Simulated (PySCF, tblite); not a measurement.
Isomers of C3H12NOSi2 (doublet state), one GFN2-xTB conformer each. Single-point energies are computed at B3LYP/pcH-1 (PySCF, gas phase, no added dispersion term), electronic only. GFN2-xTB treats the open shell by occupation alone, and not every SCF solution was tested for stability.

```tsv
SMILES	GFN2-xTB relative energy (kcal/mol)
CN[SiH][SiH2]COC	0.0
C[N][SiH2][SiH2]COC	8.8
CN[SiH2][SiH2][CH]OC	10.2
```

Conformers: `[CH3:1][NH:2][SiH:3][SiH2:4][CH2:5][O:6][CH3:7]` (doublet state) with C1–N2–Si3–Si4 -47°, N2–Si3–Si4–C5 -162°, Si3–Si4–C5–O6 -16°, Si4–C5–O6–C7 178°; `[CH3:1][N:2][SiH2:3][SiH2:4][CH2:5][O:6][CH3:7]` (doublet state) with C1–N2–Si3–Si4 -88°, N2–Si3–Si4–C5 -71°, Si3–Si4–C5–O6 -178°, Si4–C5–O6–C7 180°; `[CH3:1][NH:2][SiH2:3][SiH2:4][CH:5][O:6][CH3:7]` (doublet state) with C1–N2–Si3–Si4 -178°, N2–Si3–Si4–C5 21°, Si3–Si4–C5–O6 -179°, Si4–C5–O6–C7 3°.

Problem. What does B3LYP/pcH-1 give for the same structures?

Solution. 
| SMILES | B3LYP/pcH-1 E (Eh) | B3LYP/pcH-1 (kcal/mol) | GFN2-xTB (kcal/mol) | point group |
| --- | --- | --- | --- | --- |
| CN[SiH][SiH2]COC | -830.49246 | 0.0 | 0.0 | C1 |
| CN[SiH2][SiH2][CH]OC | -830.48884 | 2.3 | 10.2 | C1 |
| C[N][SiH2][SiH2]COC | -830.46876 | 14.9 | 8.8 | C1 |

Both levels put the same isomer lowest; measured from each level's own lowest isomer, the values differ by up to 7.9 kcal/mol (CN[SiH2][SiH2][CH]OC: 10.2 against 2.3). As drawn, the lowest has an N–H bond, which the highest lacks. Neighbours under 5.0 kcal/mol apart (CN[SiH][SiH2]COC and CN[SiH2][SiH2][CH]OC) can change places with a better method, another conformer or zero-point energy.

Problem. What happens when harmonic zero-point energies from GFN2-xTB frequencies are added?

Solution. 
| SMILES | ZPE (kcal/mol) | electronic (kcal/mol) | with ZPE (kcal/mol) |
| --- | --- | --- | --- |
| CN[SiH][SiH2]COC | 91.3 | 0.0 | 0.2 |
| CN[SiH2][SiH2][CH]OC | 88.8 | 2.3 | 0.0 |
| C[N][SiH2][SiH2]COC | 88.1 | 14.9 | 11.8 |

The zero-point energies span 3.2 kcal/mol. CN[SiH2][SiH2][CH]OC becomes the lowest.

Wall-clock times with 19 atoms in the input: PySCF (3 runs), 1.7 to 2.8 min each. They ran on one thread of Arm Neoverse V2 or Intel Xeon at 2.7 GHz. Each time covers all that its run computed. The hosts were shared with other jobs, which can slow a run.
